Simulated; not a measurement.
Reactions of B₂H₆OSi, SMILES `BO[SiH2]B`.

Computed with an electronic-structure code on PBE0-D4/def2-TZVP structures; ΔE is electronic, products minus reactants. CBS: MP2 limit from def2 TZ/QZ plus the TZ coupled-cluster correction, frozen cores. This one scheme is used for every species. Functionals use def2-TZVPP. Each species was taken in one conformer, which may not be the lowest.

```csv
reaction,CCSD(T)/CBS(def2) (kJ/mol)
`BO[SiH2]B` + `CNBN` → `BNBNC` + `B[SiH2]O`,20
`BO[SiH2]B` + `N[SiH3]` → `B[SiH2]N[SiH3]` + `BO`,?
`BO[SiH2]B` + `N=C=N` → `BN=C=N` + `BO[SiH3]`,-139
`BO[SiH2]B` + CH₃OH → `B[SiH2]OC` + `BO`,?
`BO[SiH2]B` + `CN[SiH2]F` → `BN(C)[SiH2]F` + `BO[SiH3]`,-162
`BO[SiH2]B` + CH₃SH → `BO[SiH2]SC` + BH₃,-87
`BO[SiH2]B` + `C=C[SiH2][SiH3]` → `BC(=C)[SiH2][SiH3]` + `BO[SiH3]`,-49
```

Task: Fill in the missing values. (Best estimate.)

Result: the program gave: `BO[SiH2]B` + `N[SiH3]` → `B[SiH2]N[SiH3]` + `BO`: +25.9 kJ/mol; `BO[SiH2]B` + CH₃OH → `B[SiH2]OC` + `BO`: -6.5 kJ/mol.

Largest T1 diagnostic: 0.017, for `N=C=N`.

Wall times of runs on species here: PBE0-D4/def2-TZVP vibrational analysis (16 runs), 3.5 s to 3.2 min each. They ran on 2 to 4 threads of various AMD EPYC, Arm Neoverse and Intel Xeon processors (where recorded). Some shared hosts; development build.
